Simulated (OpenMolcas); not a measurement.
## Computed transition rates of Yb4+

```json
{
  "Program": "OpenMolcas 26.06",
  "Method": "CASSCF",
  "Basis": "ANO-RCC-VQZP [9s8p6d4f3g2h]",
  "Scalar Hamiltonian": "X2C, point nucleus",
  "Active space": "12 electrons in 7 orbitals (4f)",
  "State averaging": "2S+1 = 3 even, 18 roots; 2S+1 = 1 even, 14 roots kept (CI in the orbitals of an earlier block)",
  "Spin-orbit coupling": "RASSI with atomic mean-field integrals over the reference wave functions, term energies averaged over their components"
}
```

Rates come from the transition moments of the reference wave functions (E1 and E2 in the length form). At fixed line strength A goes as λ^-3 for E1 and M1 and as λ^-5 for E2, so a rate at the computed wavelength can be rescaled to the measured one. Measured vacuum wavelengths follow from level energies in the list in Tchang-Brillet, Wyart, Meftah and Ait Mammar, Atoms 6, 52 (2018). Branching counts decays inside the model space alone, at computed energies, and the table is only a selection of the M1 lines, drawn from those between levels with measured partners.

| Upper | Lower | Type | λ computed (nm) | λ measured (nm) | Miss in energy % | A computed (s-1) | A rescaled (s-1) | Branching % |
| --- | --- | --- | --- | --- | --- | --- | --- | --- |
| 4f12 1G4 [56 %] | 4f12 3H5 | M1 | 650.7 | 684.3 | +5.2 | 3.79e+01 |  | 75.3 |
| 4f12 3H5 | 4f12 3H6 | M1 | 1065 | 1044 | -2.0 | 2.21e+01 | 2.35e+01 | 99.8 |
| 4f12 1G4 [56 %] | 4f12 3H4 [57 %] | M1 | 1015 | 1022 | +0.7 | 9.53e+00 |  | 18.9 |
| 4f12 3H4 [57 %] | 4f12 3H5 | M1 | 1815 | 2072 | +14.2 | 3.11e+00 | 2.09e+00 | 31.8 |
| 4f12 1G4 [56 %] | 4f12 3F3 | M1 | 1478 | 1279 | -13.5 | 7.46e-01 |  | 1.5 |
| 4f12 3F3 | 4f12 3H4 [57 %] | M1 | 3234 | 5083 | +57.2 | 2.59e-01 |  | 1.3 |
| 4f12 3F2 | 4f12 3F3 | M1 | 6478 | 19800 | +205.6 | 1.14e-01 | 3.99e-03 | 99.2 |

Spin-changing lines and M1 lines between different terms are not rescaled, since their strength hangs on the term gaps too.

The largest correction is for 4f12 3F2 → 4f12 3F3 (M1): 1.14e-01 × (6478 / 19800)^3 = 3.99e-03 s-1, a factor of 0.035.

The computed rate and branching of 4f12 3H5 → 4f12 3H6 give the upper level a radiative lifetime of 0.998 / 2.21e+01 s-1 = 4.52e-02 s, counting decays inside the model space alone. The rescaled rate gives about 4.3e-02 s.

The pairing of single computed levels and their measured partners. Energies are in eV, and the miss is computed minus measured.

| Level | Measured | Computed | Miss | Term weight % | Paired by | Pair |
| --- | --- | --- | --- | --- | --- | --- |
| 4f12 3H4 | 1.7860 | 1.8473 | +0.0613 | 57 | name (listed term from a fit) | firm |
| 4f12 3F3 | 2.0299 | 2.2307 | +0.2008 | 100 | name (listed term from a fit) | firm |
| 4f12 3F2 | 2.0925 | 2.4221 | +0.3296 | 86 | name (listed term from a fit) | firm |

"Name" means that the configuration has one term of that name, and list and calculation one level of it with that J. These measured values were read from a digital text, not a scan. The pairing is firm, so the calculation misses by these amounts.

These are rates of the free ion; in crystals, glasses and complexes forced electric-dipole and non-radiative decay shorten such lifetimes by orders of magnitude. No measured rate stands beside these. Rescaling mends the energy factor alone: line strengths can still be far off where a level mixes with configurations outside the active space, and weak or spin-changing lines hang on small mixing coefficients that depend on the term gaps too, so rescaling need not improve them.

Terms from blocks run as CI alone lack orbitals of their own. Measured partners are found by configuration, term and J, whatever the size of the miss. A level has none where the measured list used here lacks it or the names do not pair, as when under 55 % of the level is one term. A level without a partner can miss by more than the paired ones, and the real levels can be mixed otherwise than the computed ones. Levels of configurations outside the active space are missing.

The term weight is that of the spin-free term in the level, not the purity of its configuration. A share in square brackets marks a mixed level and gives the weight of the term that names it.

Run time: the OpenMolcas run behind this took 27 s of wall time on one thread (processor not recorded). Launch command: `OMP_NUM_THREADS=1 MOLCAS_MEM=2252 MOLCAS_PROJECT=a pymolcas a.inp > a.log`.
